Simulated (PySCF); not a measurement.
# Telling isomers of C6H6F2O apart by NMR

Computational details: σ from GIAO-PBE0/pcSseg-1, GFN2-xTB geometry, in PySCF (one averaged value for each set of equivalent atoms, non-relativistic, a single conformation, in vacuum).

Scale: 1H, 13C vs TMS (reference shieldings calculated alike). Splittings of carbon signals by F and P are missing where no couplings were computed. Where no couplings were computed, multiplicities follow the n + 1 count of equivalent neighbours, and m marks all less simple cases (inequivalent or close neighbours, rings, F or P nearby). Shifts are as computed. Against solution values, carbons near 30 ppm lie about +3 ppm off and those near 130 ppm about +5 ppm. Of 1211 compounds with measured shifts, 218 miss one by over three times the rms of a fit or turn the order of signals round; such compounds aren't used in these exercises.

(1) Tabulate the signals of `C=C1C=C(OC(F)F)C1`, `C=C[C@@]1(C(=O)F)C[C@H]1F`, `CC1=C(F)OC(F)=CC1` and their relative energies.

(2) What is the quickest way to tell C=C1C=C(OC(F)F)C1 from CC1=C(F)OC(F)=CC1?

(3) What is the quickest way to tell C=C1C=C(OC(F)F)C1 from C=C[C@@]1(C(=O)F)C[C@H]1F?

(4) What is the quickest way to tell C=C[C@@]1(C(=O)F)C[C@H]1F from CC1=C(F)OC(F)=CC1?

Results:

(1) 
```json
{"SMILES": "C=C1C=C(OC(F)F)C1", "carbon types": "2×C 2×CH 2×CH2", "δC": "164.9, 143.5, 122.2, 116.0, 103.4, 42.5", "δH": "6.75 (m, 1H), 5.41 (s, 1H), 5.19 (br s, 1H), 4.93 (br s, 1H), 3.28 (s, 2H)", "E rel. (kcal/mol)": "19.7"}
{"SMILES": "C=C[C@@]1(C(=O)F)C[C@H]1F", "carbon types": "2×C 2×CH 2×CH2", "δC": "173.4, 135.9, 132.0, 83.6, 31.1, 27.3", "δH": "6.12 (m, 1H), 6.10 (m, 1H), 6.06 (m, 1H), 4.85 (m, 1H), 1.98 (m, 1H), 1.30 (m, 1H)", "E rel. (kcal/mol)": "3.9"}
{"SMILES": "CC1=C(F)OC(F)=CC1", "carbon types": "3×C 1×CH 1×CH2 1×CH3", "δC": "165.4, 160.4, 87.9, 78.4, 31.1, 15.3", "δH": "4.35 (m, 1H), 2.97 (m, 2H), 1.72 (s, 3H)", "E rel. (kcal/mol)": "0.0"}
```

Energies are electronic energies at PBE0/pcSseg-1 on these geometries, without zero-point or thermal terms, each for the one conformer computed, which needn't be the lowest.

(2) Both give the same number of carbon signals, but DEPT or the intensities differ. The first has a terminal =CH2 carbon at 103.4 ppm, the second an allylic methyl carbon (CH3) at 15.3 ppm. Their most deshielded carbons lie at 164.9 and 165.4 ppm. In the proton spectra the most deshielded non-exchanging signals are 6.75 (m, 1H) and 4.35 (m, 1H).

(3) Both give the same number of carbon signals, with the same numbers of each carbon type, so the positions decide. The first has a fully substituted alkene carbon (C) at 143.5 ppm, the second a three-membered-ring carbon (C) at 31.1 ppm. Their most deshielded carbons lie at 164.9 and 173.4 ppm. In the proton spectra the most deshielded non-exchanging signals are 6.75 (m, 1H) and 6.12 (m, 1H).

(4) Both give the same number of carbon signals, but DEPT or the intensities differ. The first has a terminal =CH2 carbon at 132.0 ppm, the second an allylic methyl carbon (CH3) at 15.3 ppm. Their most deshielded carbons lie at 173.4 and 165.4 ppm. In the proton spectra the most deshielded non-exchanging signals are 6.12 (m, 1H) and 4.35 (m, 1H).

Cost: 3 timed runs behind this (PBE0/pcSseg-1 NMR shielding; inputs of 15 atoms) took 25 to 44 s of wall time each, on one thread of various Arm Neoverse processors. The hosts were shared with other jobs, which can slow a run.
